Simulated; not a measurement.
Question: Es9+, configuration [Rn] 5f4. Method: scalar-relativistic Kohn-Sham, SCAN, spin-polarised, spherical densities, finite nucleus; open shells are filled with parallel spins first (spin-orbit coupling, left out, can overturn this in heavy ions); meta-GGA in the generalised Kohn-Sham scheme; Fermi nuclear charge, rms radius 5.85 fm (estimated from 0.836 A^(1/3) + 0.57 fm); computed with a radial shooting solver on a logarithmic mesh with Libxc functionals. Some entries of the table are withheld. Estimate them.

orbital  occ.  eigenvalue (eV)  <1/r> (bohr^-1)  <r> (bohr)
1s down     1        -139288.5            140.8     0.01220
1s up       1        -139288.5            140.8     0.01220
2s up       1        -26974.99            33.28     0.05113
2s down     1        -26974.93            33.28     0.05113
2p up       3        -21810.10            26.56     0.04872
2p down     3        -21810.04            26.56     0.04872
3s up       1        -7106.483            12.18      0.1321
3s down     1        -7105.805            12.18      0.1321
3p up       3        -5692.225            10.32      0.1381
3p down     3        -5691.436            10.32      0.1381
3d up       5        -4597.291            9.469      0.1263
3d down     5        -4596.574            9.470      0.1263
4s up       1        -2012.692            5.333      0.2839
4s down     1        -2012.142            5.331      0.2839
4p up       3        -1550.501            4.602      0.3088
4p down     3        -1549.995            4.601      0.3088
4d up       5        -1131.435            4.149      0.3194
4d down     5        -1130.800            4.150      0.3193
4f up       7        -706.8863            3.809      0.3097
4f down     7        -705.8898            3.810      0.3096
5s up       1        -582.8738            2.465      0.5757
5s down     1        -580.3254            2.469      0.5752
5p up       3        -434.1128            2.118      0.6472
5p down     3        -431.0916            2.120      0.6472
5d up       5              (1)            1.809      0.7357
5d down     5              (2)            1.808      0.7369
6s up       1        -194.2174              (3)       1.164
6s down     1        -193.0715              (4)       1.170
6p up       3              (5)           0.9709       1.348
5f up       4        -150.1351            1.405      0.9172
6p down     3              (6)           0.9696       1.353

Answer: 
(1) 5d up eigenvalue (eV): -288.3029
(2) 5d down eigenvalue (eV): -284.9141
(3) 6s up <1/r> (bohr^-1): 1.151
(4) 6s down <1/r> (bohr^-1): 1.146
(5) 6p up eigenvalue (eV): -150.7756
(6) 6p down eigenvalue (eV): -149.3741

Run time: the calculation behind this took 0.47 s (wall time) on one thread (processor not recorded).
